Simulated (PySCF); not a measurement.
C3H11Si3, doublet, geometry from GFN2-xTB.

Here is a job for PySCF.
```python
from pyscf import gto, scf, dft

mol = gto.M(
    atom='''
C     1.596900   -0.403896   -0.874543
Si    0.381688   -1.793286   -0.413177
C    -1.407404   -1.146052   -0.428751
Si   -1.663248    0.391683    0.664884
C    -0.400697    1.714825    0.154446
Si    1.411699    1.151290    0.208610
H     1.458090   -0.123865   -1.919272
H     2.617035   -0.776934   -0.795975
H     0.720374   -2.380030    0.892503
H    -1.703895   -0.904973   -1.450083
H    -2.079400   -1.937098   -0.099097
H    -1.466148    0.028475    2.075205
H    -3.030956    0.910026    0.497754
H    -0.635133    2.058458   -0.853395
H    -0.519080    2.582658    0.801407
H     1.796961    0.834563    1.591010
H     2.287416    2.223828   -0.291410
''',
    basis='6-31g',
    charge=0,
    spin=1,
    verbose=4,
)

mf = dft.UKS(mol)
mf.xc = 'revpbe'
mf.kernel()
```

**Question.** What number of basis functions does PySCF with REVPBE/6-31G give?

**Answer.** 88

**Question.** Give the HOMO energy at the level REVPBE/6-31G.

**Answer.** -4.21 eV

**Question.** Estimate the dipole moment that REVPBE/6-31G returns for this input.

**Answer.** 1.06 D

**Question.** What <S^2> does REVPBE/6-31G give?

**Answer.** 0.751

**Question.** Estimate the Mulliken (on the basis functions themselves) charges in atom order that REVPBE/6-31G returns for this input.

**Answer.** C1 -0.89, Si2 0.56, C3 -0.89, Si4 0.67, C5 -0.88, Si6 0.67, H7 0.20, H8 0.21, H9 -0.09, H10 0.20, H11 0.21, H12 -0.09, H13 -0.10, H14 0.20, H15 0.21, H16 -0.09, H17 -0.10

**Question.** What total energy does REVPBE/6-31G give?

**Answer.** -989.0187 Eh

These values belong to the state on which the SCF converged, which isn't shown to be the lowest.
